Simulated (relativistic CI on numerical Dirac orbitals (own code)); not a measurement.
# Hyperfine structure of Pa LXXXVII, mass number 231

Computed by Dirac-Coulomb-Breit CI, KLI orbitals optimised for each configuration, a model potential for QED, unscaled Slater integrals (own radial code, finite nucleus).

Configuration list (outside the closed core 1s2): 2s2 2p, 2s 2p2, 2p3, 2s2 3s, 2p2 3s, 2s2 3p, 2p2 3p, 2s2 3d, 2p2 3d, 2s 2p 3s, 2s 2p 3p, 2s 2p 3d, 2s2 4s, 2s2 4p, 2s2 4d, 2s2 4f. Levels of other configurations are missing.

Nuclear spin I = 3/2, μ = 1.99 μN, Q = -1.72 b (tables of Stone and Pyykkö). The electronic factors are computed for point nuclear moments, without core polarisation or the Bohr-Weisskopf and QED corrections.

```json
{"Level": "2s2 2p 2P°_1/2", "E (eV)": "0.00", "A (GHz)": "31230", "B (GHz)": ""}
{"Level": "2s2 2p 2P°_3/2", "E (eV)": "3876.73", "A (GHz)": "2279", "B (GHz)": "-6050"}
{"Level": "2s 2p2 4P_3/2", "E (eV)": "4161.25", "A (GHz)": "20800", "B (GHz)": "-4740"}
{"Level": "2s 2p2 2D_5/2", "E (eV)": "4204.61", "A (GHz)": "26070", "B (GHz)": "-5590"}
{"Level": "2s 2p2 2P_1/2", "E (eV)": "4308.50", "A (GHz)": "-37290", "B (GHz)": ""}
{"Level": "2s 2p2 2D_3/2", "E (eV)": "4308.54", "A (GHz)": "-413.3", "B (GHz)": "-2830"}
{"Level": "2s 2p2 4P_5/2", "E (eV)": "8056.76", "A (GHz)": "20330", "B (GHz)": "-437"}
{"Level": "2s 2p2 2S_1/2", "E (eV)": "8204.79", "A (GHz)": "92520", "B (GHz)": ""}
```

Levels with J = 0, under 50 % of one LS term, or S terms without an open s electron are left out. Small factors come from cancelling terms and can be off by tens of per cent or more.

At this charge energies of transitions that change n are usually good to better than 1 %, and those within a shell (Δn = 0) to a few per cent.

(1) Give the hyperfine levels of 2s2 2p 2P°_1/2 relative to its centre of gravity.

Answers

(1) With K = F(F + 1) − I(I + 1) − J(J + 1), E = AK/2: F = 1: -39040, F = 2: 23420 GHz.

LS names give the leading component of a level, which can be under half, so a name can repeat, a term be missing and a line seem to break the LS rules.

The run behind this took 0.51 s (wall time) on one thread (processor not recorded).
